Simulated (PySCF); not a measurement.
Be(tBu)(SH) (C₄H₁₀BeS), SMILES C[C](C)(C)[Be][SH]. Atoms are numbered in the order given.

```xyz
16

Be    -0.1494     0.6652     0.2268
C      0.2302    -0.8733    -0.3669
C     -0.2182    -1.9347     0.6608
C     -0.5020    -1.1252    -1.7008
C      1.7509    -1.0007    -0.5900
H      0.0176    -2.9544     0.2967
H     -1.3058    -1.9038     0.8457
H      0.2906    -1.8160     1.6330
H     -1.5980    -1.0628    -1.5918
H     -0.2045    -0.4047    -2.4818
H     -0.2707    -2.1368    -2.0893
H      2.1250    -0.2754    -1.3325
H      2.3221    -0.8466     0.3412
H      2.0082    -2.0108    -0.9661
S     -0.5809     2.4034     0.8973
H     -1.0572     1.8991     2.0629
```

Geometry: B3LYP-D3(BJ)/def2-SVP. Other conformers were not sampled.

These are PySCF with r2SCAN/def2-TZVP values and carry that method's errors.

ESP charges are fitted to the potential on shells at 1.4 to 2.0 van der Waals radii. Atomic charges (e):

| atom | Löwdin | ESP fit | meta-Löwdin | Mulliken | IAO |
|---|---|---|---|---|---|
| Be1 | -0.11 | 0.21 | ___ | 0.23 | 1.38 |
| C2 | -0.42 | 0.70 | ___ | 0.18 | -0.56 |
| C3 | -0.28 | -0.69 | -0.34 | -0.39 | -0.43 |
| C4 | -0.28 | -0.46 | -0.34 | -0.39 | -0.42 |
| C5 | -0.28 | -0.55 | -0.34 | -0.39 | -0.42 |
| H6 | 0.12 | 0.15 | ___ | 0.09 | 0.12 |
| H7 | 0.12 | 0.13 | ___ | 0.11 | 0.13 |
| H8 | 0.12 | 0.14 | ___ | 0.11 | 0.13 |
| H9 | 0.12 | 0.07 | ___ | 0.11 | 0.13 |
| H10 | 0.12 | 0.10 | ___ | 0.11 | 0.13 |
| H11 | 0.12 | 0.08 | ___ | 0.09 | 0.12 |
| H12 | 0.12 | 0.12 | ___ | 0.11 | 0.13 |
| H13 | 0.12 | 0.09 | ___ | 0.11 | 0.13 |
| H14 | 0.12 | 0.10 | ___ | 0.09 | 0.12 |
| S15 | 0.18 | -0.36 | -0.73 | -0.32 | -0.82 |
| H16 | 0.08 | 0.17 | 0.12 | 0.15 | 0.11 |

Problem. Some entries are withheld; supply them. (Estimate from the structure and the level; the computed values follow.)

Solution. 
- Be1, meta-Löwdin: 1.21
- C2, meta-Löwdin: -0.47
- H6, meta-Löwdin: 0.10
- H7, meta-Löwdin: 0.10
- H8, meta-Löwdin: 0.10
- H9, meta-Löwdin: 0.10
- H10, meta-Löwdin: 0.10
- H11, meta-Löwdin: 0.10
- H12, meta-Löwdin: 0.10
- H13, meta-Löwdin: 0.10
- H14, meta-Löwdin: 0.10
